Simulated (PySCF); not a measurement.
## Two-component Hartree-Fock for Po³⁺ (polonium, charge +3)

Start: [Xe] 4f14 5d10 6s2 6p1; 6p3/2 filled at m_j = +3/2. Calculated with PySCF 2.14 in x2c-TZVPall-2c: generalised Hartree-Fock with the X2C-1e Hamiltonian and a Gaussian nucleus; one run each with spin-orbit coupling (SO) screened by Boettger's factors, then bare. This is a chosen level, not necessarily the ground level.

```
spinor shell  electrons  ε, screened SO (eV)  ε, bare SO (eV)  weight of nominal j (bare SO)  rms radius, bare SO (bohr)
       1s1/2          2             -93629.7         -93627.0                          1.000                      0.0175
       2s1/2          2             -17080.3         -17079.4                          1.000                      0.0706
       2p1/2          2             -16394.4         -16449.2                          1.000                      0.0594
       2p3/2          4             -13933.5         -13917.7                          1.000                      0.0682
       3s1/2          2              -4242.1          -4241.8                          1.000                       0.180
       3p1/2          2              -3932.7          -3944.9                          1.000                       0.171
       3p3/2          4              -3372.5          -3368.8                          1.000                       0.189
       3d3/2          4              -2873.1          -2883.0                          1.000                       0.165
       3d5/2          6              -2755.2          -2748.9                          1.000                       0.170
       4s1/2          2              -1049.7          -1049.6                          1.000                       0.393
       4p1/2          2              -913.43          -916.51                          1.000                       0.395
       4p3/2          4              -772.54          -771.61                          1.000                       0.431
       4d3/2          4              -551.23          -553.50                          1.000                       0.436
       4d5/2          6              -524.22          -522.79                          1.000                       0.449
       4f5/2          6              -233.64          -235.31                          1.000                       0.464
       4f7/2          8              -227.69          -226.39                          1.000                       0.468
       5s1/2          2              -226.28          -226.27                          1.000                       0.865
       5p1/2          2              -175.85          -176.49                          1.000                       0.923
       5p3/2          4              -148.11          -147.93                          1.000                        1.01
       5d3/2          4              -74.067          -74.404                          0.999                        1.21
       5d5/2          6              -70.320          -70.126                          0.999                        1.26
       6s1/2          2              -47.515          -47.519                          1.000                        2.08
       6p3/2          1              -33.423          -33.404                          1.000                        2.60
```

```csv
quantity,screened SO,bare SO
E (hartree),-22217.76315,-22220.37858
M_J,3/2,3/2
⟨J²⟩,3.755,3.755
⟨L²⟩,2.215,2.232
⟨S²⟩,0.964,0.981
```

Each row is a mean over spinors that exchange with the open shell spreads, by up to 2.218 eV (6s1/2).

Breit and QED terms are absent; they matter most for the inner s and p1/2 levels.

Densities and radii are taken from the X2C orbitals without a picture-change correction, which distorts them close to the nucleus.
